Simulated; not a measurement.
The gradient vanishes at this geometry of CrH2.

```xyz
3

Cr    -0.0154     0.0245    -0.6203
H      1.3371     0.0333     0.2789
H     -1.3216    -0.0577     0.3413
```
Charge 0, spin multiplicity 3.

### Question
Is this stationary point a minimum or a saddle point for PBE0/def2-TZVP, unrestricted? Give the evidence from the Hessian.

### Answer
Minimum. Vibrational wavenumbers (cm⁻¹): 634, 1740, 1751. At this level the state lies 32.6 kcal/mol above the minimum found at multiplicity 5. At multiplicity 3, <S²> is 3.03 against 2.00 for a pure state, so the energy is that of a mixture of spin states.
